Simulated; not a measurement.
Computed with an electronic-structure code on PBE0-D4/def2-TZVP structures; ΔE is electronic, products minus reactants. CCSD(T)/CBS adds triple-zeta CCSD(T) − MP2 to the extrapolated MP2 energy (def2 sets, frozen cores). This one scheme is used for every species. DFT in def2-TZVPP. One conformer a species, not always the lowest.

Reaction (substitution at a C–C bond): `[SiH3]SCC=S` + `C=N` → `C=NCS[SiH3]` + `C=S`

| level | ΔE (kJ/mol) |
| --- | --- |
| ωB97X-V | 33.3 |
| PBE0 | 36.1 |

Question: What does CCSD(T)/CBS give? (An estimate is asked.)

Answer: the program gave: +37.0 kJ/mol. The listed levels differ from it by -3.7, -0.9 kJ/mol.

Largest T1 diagnostic among the species: 0.016.

Leaving LDA and LC-ωPBE aside and taking each functional with its dispersion term where it has one, the values, not all of them listed here, spread over 6.7 kJ/mol, from CAM-B3LYP-D4 to r2SCAN-D4. The D4 term adds +4.7 kJ/mol with B3LYP and +2.6 kJ/mol with PBE0; it sums over pairs of atoms, weighted by their polarisabilities, and B3LYP, whose exchange is more repulsive, gets the larger term. In def2-TZVPP, CCSD(T) changes the Hartree–Fock value by +5.7 kJ/mol (the triples alone add +1.6 kJ/mol) and MP2 changes it by +10.1 kJ/mol.

B3LYP here is the variant with VWN-RPA as its local correlation; programs differ in this.

CCSD(T)/CBS has its own doubt, a few kJ/mol and more with outer-core shells, so smaller differences from it don't rank the levels.

Wall-clock times of runs on species here (4 to 12 atoms): PBE0-D4/def2-TZVPP single point (4 runs), 0.6 to 4.4 s each; B3LYP-D4/def2-TZVPP single point (4 runs), 0.85 to 7.5 s each; wB97X-V/def2-TZVPP single point (4 runs), 1.9 to 11 s each; PBE0-D4/def2-TZVP vibrational analysis (4 runs), 11 s to 4 min each. They ran on 2 to 4 threads of Arm Neoverse V1 or Intel Xeon Platinum 8259CL (where recorded). Some hosts were shared, and the program was a development build.
